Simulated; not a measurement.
`C=C(C)BC` + `CCCCC` → `C=C(C)C(CC)CC` + `BC`  (formal exchange of groups at a C–B bond)

Gas-phase electronic energies from the program, PBE0-D4/def2-TZVP geometries. CCSD(T)/CBS adds triple-zeta CCSD(T) − MP2 to the extrapolated MP2 energy (def2 sets, frozen cores). This one scheme is used for every species. DFT in def2-TZVPP. B3LYP here is the variant with VWN-RPA as its local correlation; programs differ in this. Each species was taken in one conformer, which may not be the lowest.

```
        species  B3LYP-D4 energy (Eh)
     `C=C(C)BC`            -182.76866
        `CCCCC`            -197.86855
`C=C(C)C(CC)CC`            -314.63860
           `BC`             -65.97963
```

Task: Work out ΔE.

Result: ΔE = (-314.63860) + (-65.97963) − (-182.76866) − (-197.86855) = 0.01898 Eh = +49.8 kJ/mol. CCSD(T)/CBS gives +44.7 kJ/mol.

Largest T1 diagnostic among the species: 0.010.

The D4 term adds −14.8 kJ/mol with B3LYP and −9.1 kJ/mol with PBE0; it sums over pairs of atoms, weighted by their polarisabilities, and B3LYP, whose exchange is more repulsive, gets the larger term. From PBE to PBE0 (25 % exact exchange), in def2-TZVPP and without D4, ΔE moves by −3.4 kJ/mol.

Wall times of runs on species here: CCSD(T)/def2-TZVPP single point (4 runs), 7 s to 4.1 min each. They ran on 2 to 4 threads of AMD EPYC 7R13 or Arm Neoverse V2 (where recorded), plus one NVIDIA H100 GPU for 2 of the runs. Some shared hosts and GPUs; development build.
